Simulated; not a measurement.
Two structures of CH$_{6}$AlNO, closed shell, reached by relaxing down either side of one saddle point (PBE0-D4/def2-TZVP). Energies are electronic, without zero-point energy. Computed with an electronic-structure code (basis: def2-TZVPP and def2-QZVPP); correlated methods freeze the cores. Extrapolation: Hartree–Fock as exp(−7.88 √X), correlation as X^−2.97. First:

Al1  (-0.436, 1.062, 0.556)
N2  (1.243, 1.480, 0.202)
O3  (-1.056, -0.450, 0.147)
C4  (-0.579, -1.610, -0.460)
H5  (0.480, -1.542, -0.741)
H6  (-1.390, 2.093, 1.262)
H7  (1.924, 0.888, -0.245)
H8  (1.656, 2.370, 0.430)
H9  (-0.690, -2.465, 0.216)
H10  (-1.152, -1.827, -1.369)
(Å)

Second:

Al1  (-0.697, 0.378, 0.494)
N2  (1.168, 0.956, -0.064)
O3  (-1.177, -0.393, -0.994)
C4  (-0.820, -1.440, -0.022)
H5  (1.246, 0.471, -0.956)
H6  (-1.274, 1.570, 1.360)
H7  (1.288, 1.950, -0.229)
H8  (1.921, 0.643, 0.539)
H9  (-1.671, -2.075, 0.234)
H10  (0.016, -2.061, -0.362)
(Å)

(1) Which bonds change from the first to the second?

(2) Give the saddle point's structure and its height above each. (Judge from chemistry; the value comes from the calculation.)

No T1 diagnostic of these runs exceeds 0.015.

Results:

(1) CH₆AlNO ([CH3][O][AlH][NH2]) → CH₃AlO ([CH2]1[O][AlH]1) + NH₃ (still joined by a long Al–N bond); bonds formed: Al1–C4, N2–H5; bonds broken: C4–H5; bonds weakened to dative contacts: Al1–N2.

(2) The calculation gives: 274.3 kJ/mol above the first and 93.8 kJ/mol above the second (CCSD(T) at an estimated basis limit (MP2 extrapolated from triple and quadruple zeta, plus CCSD(T) − MP2 in triple zeta)).
```tsv
atom	x (Å)	y (Å)	z (Å)
Al1	-0.7139	0.6701	0.4673
N2	1.1066	0.9143	-0.0601
O3	-1.4588	-0.2138	-0.7994
C4	-0.5346	-1.2077	-0.2417
H5	0.7442	-0.3060	-0.0368
H6	-1.2912	1.4164	1.7242
H7	1.3494	1.2994	-0.9637
H8	1.8402	1.1116	0.6068
H9	-1.0572	-1.9694	0.3464
H10	0.0154	-1.7150	-1.0429
```

Labels in which every atom is bracketed show which atoms are joined, not bond orders.

For scale, one of the runs: CCSD(T)/def2-TZVPP, 219 basis functions, launched by `dft run in.yaml --threads 4 --pin off --events-out ev --progress --plain --max-ram 9574MiB`. Time: 49 s of wall clock on 4 CPU threads of an Arm Neoverse V1; the host was shared. Peak host memory: 3.4 GiB.
